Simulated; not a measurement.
Results of a calculation; reference values are marked as such.
Ionisation of neutral americium, [Rn] 5f7 7s2, to Am+, [Rn] 5f7 7s1, under several functionals. Scalar-relativistic Kohn-Sham, spin-unpolarised, spherical densities, finite nucleus; a radial shooting solver on a logarithmic mesh with Libxc functionals.

functional                                      E(Am) (hartree)  Exc (hartree)  IE (eV)  -e(HOMO) (eV)  <r> HOMO (bohr)  IE error (eV)
SOGGA                                               -30358.1026      -492.2431    6.289          2.495            1.365         +0.315
BLYP                                                -30367.3890      -501.4295    6.355          2.321            1.370         +0.381
Wu-Cohen GGA                                        -30364.3241      -498.4075    6.388          2.553            1.367         +0.414
PBE                                                 -30366.0902      -500.1762    6.381          2.549            1.365         +0.408
LDA (Slater exchange, Perdew-Wang correlation)      -30351.2577      -485.4797    6.629          2.706            1.367         +0.656
AM05                                                -30351.9980      -486.2415    6.345          2.564            1.364         +0.371
TASK exchange with Perdew-Wang LDA correlation      -30367.2524      -496.5627    6.197          2.094            1.337         +0.223
HCTH/407                                            -30381.5195      -516.1740    6.322          3.052            1.340         +0.348
SCAN                                                -30370.6111      -501.7276    6.503          2.442            1.361         +0.530
OLYP                                                -30375.7850      -510.2124    5.983          2.615            1.348         +0.009

NIST Atomic Spectra Database: 5.974 eV (measured). Closest: OLYP. The Delta-SCF values span 0.65 eV, the total energies 30.26 hartree. The highest occupied level is 5f. Spin polarisation and multiplet splitting are left out, so open shells lie too high by an amount that depends on their filling. Spin-orbit splitting is averaged out at the scalar-relativistic level.

Beside tabulated values, note that spin-unpolarised runs miss the spin-polarisation part of the exchange energy of open shells, and scalar-relativistic runs lack spin-orbit coupling.

Run times: 20 timed runs behind this needed 0.17 to 0.25 s of wall time each (median 0.18 s), on one thread of Arm Neoverse V2. The hosts were shared, so the times are rough.
